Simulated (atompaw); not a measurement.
## Scattering properties, PAW (atompaw) potential for U

* Element: U (Z = 92)
* Generator: atompaw 4.2.0.5
* Type: PAW
* Functional: PBE
* Relativity: scalar-relativistic
* Frozen core: [Xe] 4f14
* Valence charge: 24
* Reference configuration: 5d10 5f3 6s2 6p6 6d1 7s2 7p0
* Partial waves: 6s (bound): rc 2.15 bohr; 7s (bound): rc 2.75 bohr; 6p (bound): rc 2.25 bohr; 7p (bound, empty): rc 2.75 bohr; 5d (bound): rc 0.95 bohr; 6d (bound): rc 2.75 bohr; 5f (bound): rc 2.75 bohr; 5f channel at 1.25 Ry: rc 2.75 bohr
* Local potential: troulliermartins scheme with l = 4 at 0 Ry, radius 2.70 bohr
* Core correction: smooth core density matched at 2.10 bohr
* Augmentation charge: sinc compensation charge, radius 2.40 bohr; PAW radius 2.75 bohr; waves and projectors: custom polynom2 7 10 vanderbiltortho

The phase is arctan(r·u′/u) with u = r·R(r), unwrapped; energies in Ry, scanned from -9 to 5 Ry. A pole is an energy at which the radial function vanishes at the test radius. The pseudo phase is shifted by a multiple of π to meet the all-electron one at the reference energy, and phase errors are pseudo minus all-electron; the curves can meet again beyond the range given. Levels narrower than the energy grid can be missing from the lists of poles.

```tsv
channel	radius (bohr)	reference energy (Ry)	poles, all-electron	poles, pseudo	unbroken range about the reference energy with phases within 0.05 rad	phase error 1 Ry above the reference energy (rad)
s	2.77	-0.31	-3.39, 3.66	-3.39, 1.51	below 0.2	-0.187
p	2.77	-0.08	-1.27	-1.28, 2.24	below 0.9	-0.057
d	2.77	-0.17	-7.26, 1.34	-7.26, 0.53, 3.81	below 0.1	-1.116
f	2.77	-0.25	-0.06, 4.86	-0.06	below 2.0	+0.002
```

An occupied level of the Bessel-basis test differs from the generator's by 3.09 Ry, so cutoffs and ghosts were not judged.

Phases in the f channel:

```
E (Ry)  all-electron  pseudo
 -9.00         1.453   1.458
 -8.76         1.452   1.456
 -8.52         1.450   1.455
 -8.28         1.448   1.453
 -8.04         1.446   1.452
 -7.80         1.445   1.450
 -7.56         1.443   1.448
 -7.32         1.441   1.446
 -7.08         1.439   1.444
 -6.84         1.437   1.442
 -6.60         1.434   1.440
 -6.36         1.432   1.438
 -6.12         1.429   1.435
 -5.88         1.427   1.433
 -5.64         1.424   1.430
 -5.40         1.421   1.427
 -5.16         1.418   1.424
 -4.92         1.414   1.421
 -4.68         1.411   1.417
 -4.44         1.407   1.413
 -4.20         1.402   1.409
 -3.96         1.398   1.405
 -3.72         1.393   1.400
 -3.48         1.387   1.394
 -3.24         1.381   1.388
 -3.00         1.374   1.381
 -2.76         1.366   1.374
 -2.52         1.357   1.365
 -2.28         1.347   1.355
 -2.04         1.335   1.343
 -1.80         1.321   1.329
 -1.56         1.302   1.310
 -1.32         1.278   1.286
 -1.08         1.242   1.251
 -0.84         1.181   1.190
 -0.60         1.031   1.042
 -0.36         0.037   0.049
 -0.12        -1.495  -1.493
  0.12        -1.698  -1.695
  0.36        -1.785  -1.782
  0.60        -1.850  -1.847
  0.84        -1.914  -1.913
  1.08        -1.990  -1.990
  1.32        -2.095  -2.095
  1.56        -2.255  -2.251
  1.80        -2.526  -2.506
  2.04        -2.990  -2.920
  2.28        -3.569  -3.446
  2.52        -3.993  -3.868
  2.76        -4.234  -4.127
  3.00        -4.377  -4.283
  3.24        -4.469  -4.384
  3.48        -4.533  -4.453
  3.72        -4.581  -4.503
  3.96        -4.618  -4.541
  4.20        -4.648  -4.571
  4.44        -4.674  -4.596
  4.68        -4.697  -4.616
  4.92        -4.717  -4.633
```

Run time: the atompaw run behind this took 9.9 s of wall time on one thread (processor not recorded).
